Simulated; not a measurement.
Reaction (SMILES): C[C@H](F)C(=O)O + 4 C (CH4) -> C=O (CH2O) [formaldehyde] + 2 CC (C2H6) [ethane] + CF (CH3F) [fluoromethane] + CO (CH4O)
Each molecule is optimised on its own at B3LYP-D3(BJ)/def2-TZVP, one conformer each, not searched for the lowest.

Property: bond separation energy (electronic energy difference), in kcal/mol. Valence correlation only, unless marked. Spin-orbit coupling is left out. No relativistic terms. CBS marks a two-point X^-3 extrapolation of the correlation energy; Hartree-Fock from the larger set. [CCSD(T)-MP2]/basis is that difference in the basis named.

| level | program | bond separation energy (kcal/mol) |
|---|---|---|
| PBE0/STO-3G | unnamed code | 46.6 |
| PBE0-D3(BJ)/def2-TZVP | unnamed code + dftd3 | 51.5 |

### Question
Estimate the value at RI-MP2/CBS(cc-pVTZ,cc-pVQZ)+[CCSD(T)-MP2]/cc-pVTZ as computed with an electronic-structure code.

### Answer
48.9 kcal/mol
